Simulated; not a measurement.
Calculated with an electronic-structure code (gas phase, PBE0-D4/def2-TZVP geometries, no zero-point term in ΔE). CBS: MP2 limit from def2 TZ/QZ plus the TZ coupled-cluster correction, frozen cores. This one scheme is used for every species. DFT in def2-TZVPP. B3LYP here is the variant with VWN-RPA as its local correlation; programs differ in this. Each species was taken in one conformer, which may not be the lowest.

`C=CSBO` + H₂ → `BO` + `C=CS`  (hydrogenolysis of a B–S bond)

| level | ΔE (kJ/mol) | difference from CCSD(T)/CBS |
| --- | --- | --- |
| PBE-D4 | 60.0 | 8.2 |
| r2SCAN-D4 | 58.8 | 7.0 |
| PBE0-D4 | 54.9 | 3.1 |
| B3LYP-D4 | 51.6 | -0.2 |
| ωB97X-V | 48.0 | -3.8 |
| ωB97M-V | 49.2 | -2.6 |
| B2PLYP | 46.4 | -5.4 |
| PBE | 53.0 | 1.2 |
| r2SCAN | 56.9 | 5.1 |
| PBE0 | 48.8 | -3.0 |
| B3LYP | 40.4 | -11.4 |
| HF/def2-TZVPP | 22.4 | -29.4 |
| MP2/def2-TZVPP | 57.0 | 5.2 |
| SCS-MP2/def2-TZVPP | 47.4 | -4.4 |
| CCSD/def2-TZVPP | 42.7 | -9.1 |
| CCSD(T)/def2-TZVPP | 49.5 | -2.3 |
| HF/def2-QZVPP | 21.7 | -30.1 |
| MP2/def2-QZVPP | 58.0 | 6.2 |
| SCS-MP2/def2-QZVPP | 48.5 | -3.3 |
| HF/CBS(def2) | 21.6 | -30.2 |
| MP2/CBS(def2) | 59.2 | 7.4 |
| CCSD/CBS(def2) | 44.9 | -6.9 |
| CCSD(T)/CBS | 51.8 | 0 |

Largest T1 diagnostic among the species: 0.014.

In def2-TZVPP, CCSD(T) changes the Hartree–Fock value by +27.1 kJ/mol (the triples alone add +6.8 kJ/mol) and MP2 changes it by +34.6 kJ/mol. The D4 term adds +11.2 kJ/mol with B3LYP and +6.1 kJ/mol with PBE0; it sums over pairs of atoms, weighted by their polarisabilities, and B3LYP, whose exchange is more repulsive, gets the larger term. From PBE to PBE0 (25 % exact exchange), in def2-TZVPP and without D4, ΔE moves by −4.2 kJ/mol.

CCSD(T)/CBS has its own doubt, a few kJ/mol and more with outer-core shells, so smaller differences from it don't rank the levels.

Wall times of runs on species here (2 to 10 atoms): PBE0-D4/def2-TZVPP single point (4 runs), 0.05 to 2.6 s each; B3LYP-D4/def2-TZVPP single point (4 runs), 0.1 to 4.1 s each; B97M-V/def2-TZVPP single point (3 runs), 0.15 to 2.5 s each; PBE0-D4/def2-TZVP relaxation (4 runs), 0.15 to 24 s each; PBE0-D4/def2-TZVP vibrational analysis (3 runs), 0.15 to 20 s each; CCSD(T)/def2-QZVPP single point (3 runs), 0.15 s to 5.6 min each. They ran on 2 to 4 threads of Arm Neoverse V1 or Intel Xeon Platinum 8488C (where recorded). Some hosts were shared, and the program was a development build.
